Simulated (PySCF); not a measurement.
C2H3O2, charge -1, singlet, at a GFN2-xTB geometry (in this run its highest filled SCF level lies above zero, so its values depend strongly on the basis, on diffuse functions most of all). Base run: DF-TPSS/3-21G (PySCF).

Input for PySCF:
```python
from pyscf import gto, scf, dft

mol = gto.Mole()
mol.atom = '''
    C    -0.16228820    0.14818763    0.00305258
    O     0.17780874    1.33984311    0.01312832
    O    -1.30364870   -0.33530105    0.00779082
    C     1.02007253   -0.90771354   -0.01892695
    H     1.98364113   -0.40014653   -0.02183719
    H     0.94596316   -1.54921181    0.85894237
    H     0.93040944   -1.52982261   -0.90921207
'''
mol.basis = '3-21g'
mol.charge = -1
mol.verbose = 3
mol.build()

mf = dft.RKS(mol)
mf.xc = 'tpss'
mf = mf.density_fit(auxbasis='def2-universal-jkfit')
mf.kernel()
```

The base run was repeated with changes; each row names its change, and settings that it needs were set with it.

```tsv
change	basis functions	E (Eh)	HOMO (eV)	HOMO-LUMO gap (eV)	core-seconds (rough)
base	42	-227.24140	2.34	5.57	4
basis = 6-31G	42	-228.45645	1.50	5.57	5
basis = pcseg-0	42	-227.88589	1.56	5.30	5
basis = 6-31G*	62	-228.51944	1.70	5.66	6
basis = 6-31G**	71	-228.52323	1.69	5.66	9
basis = 6-31+G*	78	-228.55899	0.40	3.43	10
basis = 6-311++G**	109	-228.62496	0.34	2.69	10
basis = 6-311+G(2d,p)	126	-228.62908	0.36	3.31	20
basis = pcseg-2	162	-228.64323	0.50	3.97	20
basis = cc-pVTZ	162	-228.62903	0.87	4.66	20
basis = def2-TZVPP	166	-228.64396	0.67	4.79	20
basis = def2-TZVPD	181	-228.65019	0.33	3.45	30
basis = aug-cc-pVTZ	253	-228.64376	0.31	2.45	40
```

Totals compare only among sets that treat the same electrons; sets with core potentials leave the core out.
